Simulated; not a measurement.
Calculated with an electronic-structure code (gas phase, PBE0-D4/def2-TZVP geometries, no zero-point term in ΔE). CCSD(T)/CBS adds triple-zeta CCSD(T) − MP2 to the extrapolated MP2 energy (def2 sets, frozen cores). DFT in def2-TZVPP. B3LYP here is the variant with VWN-RPA as its local correlation; programs differ in this. One conformer a species, not always the lowest.

`C=CC[SiH2]F` + `C=COC(=O)[SiH3]` → `O=C([SiH3])O[SiH2]F` + `C=CCC=C`  (formal exchange of groups at the Si–C bond)

| level | ΔE (kJ/mol) |
| --- | --- |
| B3LYP-D4 | -117.9 |
| MP2/CBS(def2) | -133.5 |

Problem. What does CCSD(T)/CBS give? (An estimate is asked.)

Solution. The calculation gave: -129.5 kJ/mol. The listed levels differ from it by 11.6, -4.0 kJ/mol.

Largest T1 diagnostic among the species: 0.016.

From PBE to PBE0 (25 % exact exchange), in def2-TZVPP and without D4, ΔE moves by −9.3 kJ/mol. In def2-TZVPP, CCSD(T) changes the Hartree–Fock value by +11.4 kJ/mol (the triples alone add +3.0 kJ/mol) and MP2 changes it by +7.4 kJ/mol.

CCSD(T)/CBS has its own doubt, a few kJ/mol and more with outer-core shells, so smaller differences from it don't rank the levels.

Wall times of runs on species here: CCSD(T)/def2-TZVPP single point (4 runs), 2.2 s to 5.1 min each. They ran on 2 to 4 threads of various AMD EPYC and Arm Neoverse processors, plus one NVIDIA H100 GPU for one of the runs. Shared hosts and GPUs; development build.
